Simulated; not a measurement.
Consider the ligand exchange at the Si–N bond: `BN([SiH3])[SiH2]C` + `[OH][Mg][OH]` → `[OH][Mg][O][SiH3]` + `BN[SiH2]C`.

Isolated molecules relaxed with PBE0-D4/def2-TZVP; ΔE leaves out vibrations. CCSD(T)/CBS is the MP2 limit (def2-TZVPP, def2-QZVPP) plus CCSD(T) − MP2 in def2-TZVPP, frozen cores. This one scheme is used for every species. DFT in def2-TZVPP. B3LYP here is the variant with VWN-RPA as its local correlation; programs differ in this. HSE06 is defined as in plane-wave codes. For Mg outer-core shells are correlated without core-valence functions, which leaves a few kJ/mol of doubt a bond. One conformer a species, not always the lowest.

```json
{"level": "LDA (SPW92)", "ΔE (kcal/mol)": "-17.6", "difference from CCSD(T)/CBS": "1.8"}
{"level": "PBE-D4", "ΔE (kcal/mol)": "-17.6", "difference from CCSD(T)/CBS": "1.8"}
{"level": "revPBE-D4", "ΔE (kcal/mol)": "-16.7", "difference from CCSD(T)/CBS": "2.7"}
{"level": "BLYP-D4", "ΔE (kcal/mol)": "-18.4", "difference from CCSD(T)/CBS": "1.0"}
{"level": "r2SCAN-D4", "ΔE (kcal/mol)": "-19.7", "difference from CCSD(T)/CBS": "-0.3"}
{"level": "PBE0-D4", "ΔE (kcal/mol)": "-18.4", "difference from CCSD(T)/CBS": "1.0"}
{"level": "B3LYP-D4", "ΔE (kcal/mol)": "-19.2", "difference from CCSD(T)/CBS": "0.2"}
{"level": "r2SCANh-D4", "ΔE (kcal/mol)": "-19.8", "difference from CCSD(T)/CBS": "-0.4"}
{"level": "HSE06-D4", "ΔE (kcal/mol)": "-18.4", "difference from CCSD(T)/CBS": "1.0"}
{"level": "BHLYP-D4", "ΔE (kcal/mol)": "-20.1", "difference from CCSD(T)/CBS": "-0.7"}
{"level": "CAM-B3LYP-D4", "ΔE (kcal/mol)": "-20.0", "difference from CCSD(T)/CBS": "-0.6"}
{"level": "ωB97X-V", "ΔE (kcal/mol)": "-19.2", "difference from CCSD(T)/CBS": "0.2"}
{"level": "ωB97M-V", "ΔE (kcal/mol)": "-18.9", "difference from CCSD(T)/CBS": "0.5"}
{"level": "B2PLYP", "ΔE (kcal/mol)": "-20.9", "difference from CCSD(T)/CBS": "-1.5"}
{"level": "PBE-QIDH", "ΔE (kcal/mol)": "-19.6", "difference from CCSD(T)/CBS": "-0.2"}
{"level": "PBE", "ΔE (kcal/mol)": "-19.3", "difference from CCSD(T)/CBS": "0.1"}
{"level": "revPBE", "ΔE (kcal/mol)": "-20.1", "difference from CCSD(T)/CBS": "-0.7"}
{"level": "BLYP", "ΔE (kcal/mol)": "-21.7", "difference from CCSD(T)/CBS": "-2.3"}
{"level": "r2SCAN", "ΔE (kcal/mol)": "-20.2", "difference from CCSD(T)/CBS": "-0.8"}
{"level": "PBE0", "ΔE (kcal/mol)": "-19.9", "difference from CCSD(T)/CBS": "-0.5"}
{"level": "B3LYP", "ΔE (kcal/mol)": "-21.9", "difference from CCSD(T)/CBS": "-2.5"}
{"level": "r2SCANh", "ΔE (kcal/mol)": "-20.3", "difference from CCSD(T)/CBS": "-0.9"}
{"level": "r2SCAN0", "ΔE (kcal/mol)": "-20.4", "difference from CCSD(T)/CBS": "-1.0"}
{"level": "HSE06", "ΔE (kcal/mol)": "-19.8", "difference from CCSD(T)/CBS": "-0.4"}
{"level": "BHLYP", "ΔE (kcal/mol)": "-22.5", "difference from CCSD(T)/CBS": "-3.1"}
{"level": "CAM-B3LYP", "ΔE (kcal/mol)": "-21.6", "difference from CCSD(T)/CBS": "-2.2"}
{"level": "RPA@PBE/def2-TZVPP", "ΔE (kcal/mol)": "-19.8", "difference from CCSD(T)/CBS": "-0.4"}
{"level": "HF/def2-SVP", "ΔE (kcal/mol)": "-23.9", "difference from CCSD(T)/CBS": "-4.5"}
{"level": "MP2/def2-SVP", "ΔE (kcal/mol)": "-19.7", "difference from CCSD(T)/CBS": "-0.3"}
{"level": "CCSD/def2-SVP", "ΔE (kcal/mol)": "-20.5", "difference from CCSD(T)/CBS": "-1.1"}
{"level": "CCSD(T)/def2-SVP", "ΔE (kcal/mol)": "-20.0", "difference from CCSD(T)/CBS": "-0.6"}
{"level": "HF/def2-TZVPP", "ΔE (kcal/mol)": "-24.4", "difference from CCSD(T)/CBS": "-5.0"}
{"level": "MP2/def2-TZVPP", "ΔE (kcal/mol)": "-18.9", "difference from CCSD(T)/CBS": "0.5"}
{"level": "SCS-MP2/def2-TZVPP", "ΔE (kcal/mol)": "-20.1", "difference from CCSD(T)/CBS": "-0.7"}
{"level": "CCSD/def2-TZVPP", "ΔE (kcal/mol)": "-20.3", "difference from CCSD(T)/CBS": "-0.9"}
{"level": "CCSD(T)/def2-TZVPP", "ΔE (kcal/mol)": "-19.5", "difference from CCSD(T)/CBS": "-0.1"}
{"level": "MP2/def2-QZVPP", "ΔE (kcal/mol)": "-18.9", "difference from CCSD(T)/CBS": "0.5"}
{"level": "SCS-MP2/def2-QZVPP", "ΔE (kcal/mol)": "-20.1", "difference from CCSD(T)/CBS": "-0.7"}
{"level": "MP2/CBS(def2)", "ΔE (kcal/mol)": "-18.7", "difference from CCSD(T)/CBS": "0.7"}
{"level": "CCSD/CBS(def2)", "ΔE (kcal/mol)": "-20.1", "difference from CCSD(T)/CBS": "-0.7"}
{"level": "CCSD(T)/CBS", "ΔE (kcal/mol)": "-19.4", "difference from CCSD(T)/CBS": "0"}
```

Largest T1 diagnostic among the species: 0.012.

The D4 term adds +2.7 kcal/mol with B3LYP and +1.5 kcal/mol with PBE0; it sums over pairs of atoms, weighted by their polarisabilities, and B3LYP, whose exchange is more repulsive, gets the larger term. Leaving LDA and LC-ωPBE aside and taking each functional with its dispersion term where it has one, the values, not all of them listed here, spread over 4.4 kcal/mol, from B97M-V to revPBE-D4. LDA lies +1.6 kcal/mol from PBE without D4. From BLYP to BHLYP (50 % exact exchange), in def2-TZVPP and without D4, ΔE moves by −0.7 kcal/mol.

CCSD(T)/CBS has its own doubt, a few kJ/mol and more with outer-core shells, so smaller differences from it don't rank the levels.

Wall-clock times of runs on species here (5 to 15 atoms): BLYP-D4/def2-TZVPP single point (4 runs), 0.55 to 3.6 s each on 2 to 4 threads, plus one NVIDIA H100 GPU for one of the runs; PBE-D4/def2-TZVPP single point (4 runs), 0.6 to 4.6 s each on 2 to 4 threads, plus one NVIDIA H100 GPU for one of the runs; B3LYP-D4/def2-TZVPP single point (4 runs), 0.85 to 7.5 s each on 2 to 4 threads, plus one NVIDIA H100 GPU for one of the runs; B97M-V/def2-TZVPP single point (4 runs), 2 to 14 s each on 2 to 4 threads, plus one NVIDIA H100 GPU for one of the runs; MP2/def2-QZVPP single point (2 runs), 3.6 to 9 s each on 2 to 4 threads, plus one NVIDIA H100 GPU for one of the runs; PBE0-D4/def2-TZVP vibrational analysis (4 runs), 14 s to 3.8 min each on 2 to 4 threads, plus one NVIDIA H100 GPU for one of the runs. They ran on AMD EPYC 7R13 or Arm Neoverse V1 (where recorded). Some hosts and some GPUs were shared with other jobs. The program was a development build.
